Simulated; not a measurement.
Reaction (formal exchange of groups at the Sn–P bond): `[PH2][SnH2][SH]` + CH₃OH → `O[CH2][SnH2][SH]` + PH₃

Computed with an electronic-structure code on PBE0-D4/def2-TZVP structures; ΔE is electronic, products minus reactants. CCSD(T)/CBS is the MP2 limit (def2-TZVPP, def2-QZVPP) plus CCSD(T) − MP2 in def2-TZVPP, frozen cores. This one scheme is used for every species. DFT in def2-TZVPP. B3LYP here is the variant with VWN-RPA as its local correlation; programs differ in this. Elements past krypton have def2 core potentials. For Sn outer-core shells are correlated without core-valence functions, which leaves a few kJ/mol of doubt a bond. One conformer a species, not always the lowest.

| level | ΔE (kcal/mol) | difference from CCSD(T)/CBS |
| --- | --- | --- |
| PBE-D4 | 14.0 | -0.6 |
| PBE0-D4 | 15.4 | 0.8 |
| PBE | 14.3 | -0.3 |
| r2SCAN | 14.6 | 0.0 |
| PBE0 | 15.6 | 1.0 |
| B3LYP | 15.0 | 0.4 |
| HF/def2-TZVPP | 18.0 | 3.4 |
| MP2/def2-TZVPP | 14.5 | -0.1 |
| SCS-MP2/def2-TZVPP | 14.5 | -0.1 |
| CCSD(T)/def2-TZVPP | 13.9 | -0.7 |
| HF/def2-QZVPP | 18.2 | 3.6 |
| MP2/def2-QZVPP | 14.9 | 0.3 |
| SCS-MP2/def2-QZVPP | 15.0 | 0.4 |
| HF/CBS(def2) | 18.2 | 3.6 |
| MP2/CBS(def2) | 15.2 | 0.6 |
| CCSD/CBS(def2) | 15.2 | 0.6 |
| CCSD(T)/CBS | 14.6 | 0 |

Largest T1 diagnostic among the species: 0.013.

In def2-TZVPP, CCSD(T) changes the Hartree–Fock value by −4.1 kcal/mol (the triples alone add −0.5 kcal/mol) and MP2 changes it by −3.5 kcal/mol. From PBE to PBE0 (25 % exact exchange), in def2-TZVPP and without D4, ΔE moves by +1.3 kcal/mol.

CCSD(T)/CBS has its own doubt, a few kJ/mol and more with outer-core shells, so smaller differences from it don't rank the levels.

Wall-clock times of runs on species here (4 to 10 atoms): PBE-D4/def2-TZVPP single point (4 runs), 0.7 to 2.6 s each on 2 to 4 threads; MP2/def2-QZVPP single point (2 runs), 17 to 18 s each on 2 to 4 threads; PBE0-D4/def2-TZVP vibrational analysis (3 runs), 8.5 s to 1.9 min each on 2 threads; CCSD(T)/def2-QZVPP single point (2 runs), 10 to 87 s each on 2 threads. They ran on AMD EPYC 7B13 or Arm Neoverse V2 (where recorded). Some hosts were shared, and the program was a development build.
